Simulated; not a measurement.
Species: Nb2+. Configuration: [Ar] 3d10 4s2 4p5 4d3 4f1 (not the ground configuration).

Method: non-relativistic Kohn-Sham, exchange-only PBE, spin-polarised, spherical densities, point nucleus; open shells are filled with parallel spins first (spin-orbit coupling, left out, can overturn this in heavy ions); relativity is left out, which matters for an element this heavy; computed with a radial shooting solver on a logarithmic mesh with Libxc functionals.

Energy parts (hartree):
total: -3750.63305
kinetic: 3750.63305
electron-nucleus: -8898.59578
Hartree: 1511.17263
exchange: -113.84295

Orbitals (lengths in bohr, moments of r in powers of bohr):
1s up: occ. 1; eigenvalue (hartree) -675.7638; <r> 0.03720; <r^2> 0.001852
1s down: occ. 1; eigenvalue (hartree) -675.7586; <r> 0.03720; <r^2> 0.001852
2s up: occ. 1; eigenvalue (hartree) -93.85489; <r> 0.1629; <r^2> 0.03121
2s down: occ. 1; eigenvalue (hartree) -93.83705; <r> 0.1629; <r^2> 0.03120
2p up: occ. 3; eigenvalue (hartree) -86.32217; <r> 0.1398; <r^2> 0.02381
2p down: occ. 3; eigenvalue (hartree) -86.30619; <r> 0.1397; <r^2> 0.02380
3s up: occ. 1; eigenvalue (hartree) -16.41519; <r> 0.4550; <r^2> 0.2370
3s down: occ. 1; eigenvalue (hartree) -16.40065; <r> 0.4549; <r^2> 0.2368
3p up: occ. 3; eigenvalue (hartree) -13.55333; <r> 0.4509; <r^2> 0.2365
3p down: occ. 3; eigenvalue (hartree) -13.53658; <r> 0.4507; <r^2> 0.2362
3d up: occ. 5; eigenvalue (hartree) -8.32215; <r> 0.4320; <r^2> 0.2249
3d down: occ. 5; eigenvalue (hartree) -8.29991; <r> 0.4315; <r^2> 0.2241
4s up: occ. 1; eigenvalue (hartree) -3.00868; <r> 1.170; <r^2> 1.547
4s down: occ. 1; eigenvalue (hartree) -2.86479; <r> 1.163; <r^2> 1.533
4p up: occ. 3; eigenvalue (hartree) -2.20247; <r> 1.276; <r^2> 1.858
4p down: occ. 2; eigenvalue (hartree) -2.05287; <r> 1.272; <r^2> 1.852
4d up: occ. 3; eigenvalue (hartree) -0.97556; <r> 1.685; <r^2> 3.332
4d down: occ. 0; eigenvalue (hartree) -0.82933; <r> 1.720; <r^2> 3.496
4f up: occ. 1; eigenvalue (hartree) -0.23526; <r> 5.012; <r^2> 29.14

The highest occupied level is 4f up at -6.402 eV. The configuration is held as typed, so some empty levels lie below it. Virial ratio -V/T = 2.00000. Spin moment in Bohr magnetons: 5. Summed over all electrons, <r^2> = 55.83 bohr^2, which gives a Langevin (diamagnetic) susceptibility term of -44.2 x 10^-6 cm^3/mol. The electron density at the nucleus is 4.802e+04 e/bohr^3. The spin density at the nucleus is -1.885 e/bohr^3 (1s -0.229, 2s -0.323, 3s 0.193, 4s -1.526). The density falls to 0.001 e/bohr^3 at r = 4.28 bohr.

The run behind this took 0.14 s of wall time on one thread (processor not recorded).
